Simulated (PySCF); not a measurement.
Calculated NMR data

Equivalent nuclei averaged, one computed conformer, non-relativistic Hamiltonian, no solvent model. Structure optimised with GFN2-xTB; PBE0/pcSseg-1 with gauge-including orbitals; spin–spin couplings from B3LYP/pcJ-1 (spin–dipole term left out of most H,H and C,H couplings); PySCF 2.14.0 with density-fitted response routines.

Scale: 1H, 13C vs TMS (reference shieldings calculated alike). Multiplet labels drop J under 1 Hz and among equivalent protons, and merge close values. Unscaled 3J(H,H) run several per cent high. Splittings of carbon signals by F and P are missing where no couplings were computed. Where no couplings were computed, multiplicities follow the n + 1 count of equivalent neighbours, and m marks all less simple cases (inequivalent or close neighbours, rings, F or P nearby). Shifts are as computed. Against solution values, carbons near 30 ppm lie about +3 ppm off and those near 130 ppm about +5 ppm. Of 1211 compounds with measured shifts, 218 miss one by over three times the rms of a fit or turn the order of signals round; such compounds aren't used in these exercises.

**1.** SMILES N#Cc1nnncc1C=O, C5H2N4O. 1H NMR (400 MHz, computed): δ 10.99 (s, 1H), 9.63 (s, 1H). 13C{1H} NMR (computed): δ 197.3, 145.4, 138.7, 123.0, 118.4.

**2.** `C(P(C=C)C)(F)=C(F)F`, C5H6F3P. 1H NMR (400 MHz, computed): δ 6.78 (m, 1H), 6.18 (m, 1H), 5.71 (m, 1H), 1.53 (m, 3H). 13C{1H} NMR (computed): δ 169.7 (C), 148.7 (CH), 138.2 (C), 130.3 (CH2), 9.3 (CH3).

**3.** `P(C#CC)(C)C(F)(F)F`, C5H6F3P. 1H NMR (400 MHz, computed): δ 2.21 (s, 3H), 1.62 (m, 3H). 13C{1H} NMR (computed): δ 141.4, 114.3, 78.7, 12.9, 6.1.

Wall-clock times: B3LYP/pcJ-1 indirect spin-spin coupling (12 atoms), 21 s; PBE0/pcSseg-1 NMR shielding (3 runs, 12 to 15 atoms), 24 to 84 s each. They ran on one thread of AMD EPYC 9R45 or Arm Neoverse V1 (where recorded). Each time covers all that its run computed. Some hosts were shared with other jobs.
